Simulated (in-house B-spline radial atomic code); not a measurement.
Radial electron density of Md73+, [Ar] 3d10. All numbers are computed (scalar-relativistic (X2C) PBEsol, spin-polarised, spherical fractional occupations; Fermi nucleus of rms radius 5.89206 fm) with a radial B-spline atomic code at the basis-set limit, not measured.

One-electron X2C: radii and densities carry no picture-change correction, so inner-shell <1/r> comes out high (for 1s by about 2 % at Z = 33, 5 % at 54, 10 % at 75, 30 % at 118) and <r> low.

Columns: r (bohr), 4πr²n(r) (electrons per bohr), bar.

```
0.000198    11.54 ###
0.000233    13.98 ###
0.000275    16.88 ####
0.000324    20.23 #####
0.000382    24.16 #####
0.000451    28.76 ######
0.000532    34.07 ########
0.000627    40.16 #########
0.000739    47.13 ###########
0.000871    55.05 ############
 0.00103    64.15 ##############
 0.00121    73.86 #################
 0.00143    84.89 ###################
 0.00168    96.32 ######################
 0.00198    108.6 ########################
 0.00234    121.2 ###########################
 0.00276    133.5 ##############################
 0.00325    144.7 #################################
 0.00383    154.2 ###################################
 0.00452    161.1 ####################################
 0.00532    164.6 #####################################
 0.00628      164 #####################################
  0.0074    159.4 ####################################
 0.00872    151.2 ##################################
  0.0103    141.1 ################################
  0.0121    132.1 ##############################
  0.0143    126.8 #############################
  0.0168    128.8 #############################
  0.0199    139.9 ###############################
  0.0234    157.9 ####################################
  0.0276    178.5 ########################################
  0.0325    193.4 ###########################################
  0.0384    195.6 ############################################
  0.0452    183.1 #########################################
  0.0533    161.8 ####################################
  0.0628    144.9 #################################
  0.0741    143.1 ################################
  0.0873    155.6 ###################################
   0.103    167.4 ######################################
   0.121    160.1 ####################################
   0.143    126.5 ############################
   0.169    78.89 ##################
   0.199    38.14 #########
   0.234    13.79 ###
   0.276    3.454 #
   0.326   0.5661 
   0.384  0.05963 
   0.453 0.003548
```

On this grid the curve has 3 maxima, near 0.00532, 0.0384, 0.103 bohr.

The 3d down radial function P(r) = rR(r), positive near the nucleus:

```
r (bohr)         P
 0.00325  0.004295
 0.00452  0.009842
 0.00628   0.02241
 0.00872    0.0504
  0.0121    0.1109
  0.0168    0.2366
  0.0234     0.484
  0.0325    0.9175
  0.0452     1.579
  0.0628     2.367
  0.0873     2.945
   0.121     2.845
   0.169     1.931
   0.234    0.8258
   0.326    0.1783
   0.453   0.01534
```

Run time: the calculation behind this took 0.13 s of wall time on one thread (processor not recorded).
